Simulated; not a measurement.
Species: P I. Configuration: [Ne] 3s2 3p3 (the NIST ground configuration). Calculated with a radial shooting solver on a logarithmic mesh with Libxc functionals: scalar-relativistic Kohn-Sham, BLYP, spin-unpolarised, spherical densities, finite nucleus; Fermi nuclear charge, rms radius 3.1889 fm.

Radial electron density D(r) = 4 pi r^2 rho(r):

```
   r/bohr * D(r) (the largest magnitude, 17.1, reaches the edge; | marks zero)
 0.004883 | *
 0.005505 | *
 0.006257 |  *
 0.007055 |   *
 0.008018 |    *
 0.009041 |     *
  0.01027 |      *
  0.01159 |        *
  0.01317 |          *
  0.01485 |            *
  0.01687 |               *
  0.01918 |                  *
  0.02162 |                     *
  0.02457 |                         *
  0.02771 |                             *
  0.03149 |                                  *
  0.03551 |                                      *
  0.04036 |                                           *
   0.0455 |                                               *
  0.05171 |                                                  *
  0.05831 |                                                     *
  0.06627 |                                                      *
  0.07472 |                                                      *
  0.08492 |                                                    *
  0.09652 |                                                 *
   0.1088 |                                              *
   0.1237 |                                         *
   0.1395 |                                      *
   0.1585 |                                   *
   0.1787 |                                  *
   0.2031 |                                   *
    0.229 |                                      *
   0.2603 |                                          *
   0.2935 |                                              *
   0.3335 |                                                  *
   0.3791 |                                                  *
   0.4274 |                                                *
   0.4858 |                                           *
   0.5477 |                                     *
   0.6225 |                            *
   0.7018 |                    *
   0.7977 |              *
   0.8994 |          *
    1.022 |       *
    1.153 |      *
     1.31 |       *
    1.477 |       *
    1.679 |       *
    1.908 |       *
    2.151 |      *
    2.445 |     *
    2.756 |   *
    3.133 |  *
    3.532 | *
    4.015 |*
    4.527 |*
    5.145 *
    5.801 *
    6.593 *
    7.433 *
    8.448 *
```

D(r) has 3 maxima, at r = 0.0701, 0.370, 1.63 bohr, and minima at 0.177, 1.16 bohr, inside which lie 2.18, 10.37 electrons.

Cost: the run behind this took 0.07 s on one thread (processor not recorded).
